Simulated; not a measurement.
Reaction (redistribution): `[F][Hf]([Cl])([Cl])[Cl]` + `[OH][GeH]([Cl])[CH2]Cl` → `[OH][Hf]([F])([Cl])[Cl]` + `Cl[CH2][GeH]([Cl])[Cl]`

Gas-phase electronic energies from the program, PBE0-D4/def2-TZVP geometries. CBS: MP2 limit from def2 TZ/QZ plus the TZ coupled-cluster correction, frozen cores. DFT in def2-TZVPP. B3LYP here is the variant with VWN-RPA as its local correlation; programs differ in this. Elements past krypton have def2 core potentials. For Ge, Hf outer-core shells are correlated without core-valence functions, which leaves a few kJ/mol of doubt a bond. Scalar relativity is left out up to krypton. One conformer a species, not always the lowest.

Problem. Is it downhill or uphill in electronic energy at CCSD(T)/CBS, and by how much? (Estimate.)

Solution. The calculation gave: Downhill: ΔE = -3.5 kcal/mol.

Problem. What do these levels give: PBE-D4, PBE0-D4, B2PLYP, PBE, B3LYP, HF/def2-TZVPP? (Estimate.)

Solution. The program gave: PBE-D4 -3.8, PBE0-D4 -4.0, B2PLYP -3.4, PBE -3.4, B3LYP -3.6, HF/def2-TZVPP -3.2 kcal/mol.

Largest T1 diagnostic among the species: 0.015.

The D4 term adds −0.8 kcal/mol with B3LYP and −0.4 kcal/mol with PBE0; it sums over pairs of atoms, weighted by their polarisabilities, and B3LYP, whose exchange is more repulsive, gets the larger term.

Wall times of runs on species here (5 to 9 atoms): PBE-D4/def2-TZVPP single point (4 runs), 1.6 to 3.9 s each; PBE0-D4/def2-TZVP vibrational analysis (3 runs), 56 s to 2.3 min each. They ran on 2 to 4 threads of various Arm Neoverse and Intel Xeon processors (where recorded). Some hosts were shared with other jobs. The program was a development build.
